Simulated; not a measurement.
A set of 12 reactions (redistribution), with CCSD(T)/CBS values in kJ/mol:

```csv
reaction,ΔE
`[NH2][GaH][OH]` + `CC(C)O[SiH3]` → `CC(C)[O][GaH][OH]` + `N[SiH3]`,27.0
`[CH3][SnH]([F])[SiH2]F` + `[CH3][Al]([NH2])[NH2]` → `[CH3][SnH]([NH2])[F]` + `[CH3][Al]([NH2])[SiH2]F`,100.0
`[GeH3][C]#[C][GeH3]` + `FCS[SiH3]` → `[SiH3]S[CH2][GeH3]` + `FC#[C][GeH3]`,84.0
`[SiH3][SiH2][O][SnH3]` + `CNB(C)Cl` → `CNB(C)[SiH3]` + `Cl[SiH2][O][SnH3]`,-12.5
`N[SiH]1CS1` + `[OH][GeH]([F])[SiH3]` → `[SiH3][SiH]1CS1` + `[NH2][GeH]([OH])[F]`,36.7
`[F][GaH][SeH]` + `N[SiH](O)F` → `[GaH2][SeH]` + `N[Si](O)(F)F`,-70.3
`[NH2][AlH][SiH](F)[SiH3]` + `C=C[SiH3]` → `C=[CH][AlH][NH2]` + `F[SiH]([SiH3])[SiH3]`,-1.4
`[CH3][Cd][CH3]` + `[F][Sn]([F])([F])[Br]` → `[CH3][Cd][Br]` + `[CH3][Sn]([F])([F])[F]`,-108.4
`C[CH](N)[GaH2]` + `CC(=O)[SiH2]N` → `C[C](=O)[GaH2]` + `CC(N)[SiH2]N`,-14.6
`C[O][Mg][SH]` + `[F][Al]([F])[O][SiH3]` → `[F][Mg][SH]` + `C[O][Al]([F])[O][SiH3]`,-8.0
`[GeH3][C]#[C][GeH3]` + `C[Te][SiH2]O` → `C[Te][GeH3]` + `O[SiH2]C#[C][GeH3]`,-29.9
`OB[SiH2][AlH2]` + `C[SiH2][TeH]` → `C[SiH2][SiH2][AlH2]` + `OB[TeH]`,-10.9
```

Program: an electronic-structure code. Geometries: PBE0-D4/def2-TZVP. ΔE: electronic, gas phase. CCSD(T)/CBS adds triple-zeta CCSD(T) − MP2 to the extrapolated MP2 energy (def2 sets, frozen cores). This one scheme is used for every species. DFT in def2-TZVPP. Elements past krypton have def2 core potentials. For Br, Cd, Ga, Ge, Mg, Se, Sn, Te outer-core shells are correlated without core-valence functions, which leaves a few kJ/mol of doubt a bond. Scalar relativity is left out up to krypton. Each species was taken in one conformer, which may not be the lowest. Close contacts that the SMILES don't draw, and that count in the energies: Ga···N 2.54 Å in `C[CH](N)[GaH2]`.

Question: Give the mean, mean absolute and largest difference (level minus CCSD(T)/CBS, kJ/mol) for: r2SCAN-D4, PBE0-D4, ωB97X-V, ωB97M-V, B2PLYP, PBE, HF/def2-TZVPP, SCS-MP2/def2-TZVPP, CCSD/def2-TZVPP, CCSD(T)/def2-TZVPP, HF/def2-QZVPP, SCS-MP2/def2-QZVPP, MP2/CBS(def2), CCSD/CBS(def2). (Best estimate.)

Answer: The calculation gave: 
```tsv
level	mean	mean absolute	largest
r2SCAN-D4	-0.6	3.3	-5.1
PBE0-D4	-1.6	3.4	-10.7
ωB97X-V	-0.9	2.8	-7.0
ωB97M-V	-0.6	3.1	-6.3
B2PLYP	0.7	2.7	6.4
PBE	0.1	5.8	11.9
HF/def2-TZVPP	-0.9	7.3	-25.6
SCS-MP2/def2-TZVPP	0.6	2.3	6.5
CCSD/def2-TZVPP	-0.7	1.8	-4.9
CCSD(T)/def2-TZVPP	-0.7	2.7	-4.0
HF/def2-QZVPP	-0.7	7.4	-23.3
SCS-MP2/def2-QZVPP	1.0	1.7	5.2
MP2/CBS(def2)	0.9	1.7	5.9
CCSD/CBS(def2)	0.0	1.6	-4.8
```

The largest T1 diagnostic in the set is 0.017, for `C[C](=O)[GaH2]` (customary mark 0.02).

CCSD(T)/CBS is a level of theory with its own doubt, and the functionals carry their triple-zeta basis error, so these figures describe this set and don't rank the functionals.

Wall-clock times of runs on species here (4 to 15 atoms): PBE0-D4/def2-TZVPP single point (47 runs), 0.55 to 13 s each on 2 to 4 threads, plus one NVIDIA H100 GPU for 2 of the runs; B97M-V/def2-TZVPP single point (36 runs), 1.8 to 16 s each on 2 to 4 threads; MP2/def2-QZVPP single point (43 runs), 3.1 to 41 s each on 2 to 4 threads, plus one NVIDIA H100 GPU for 4 of the runs; PBE0-D4/def2-TZVP vibrational analysis (36 runs), 8 s to 4.3 min each on 2 to 4 threads, plus one NVIDIA H100 GPU for one of the runs. They ran on various AMD EPYC, Arm Neoverse and Intel Xeon processors (where recorded). Some hosts and some GPUs were shared, and the program was a development build.
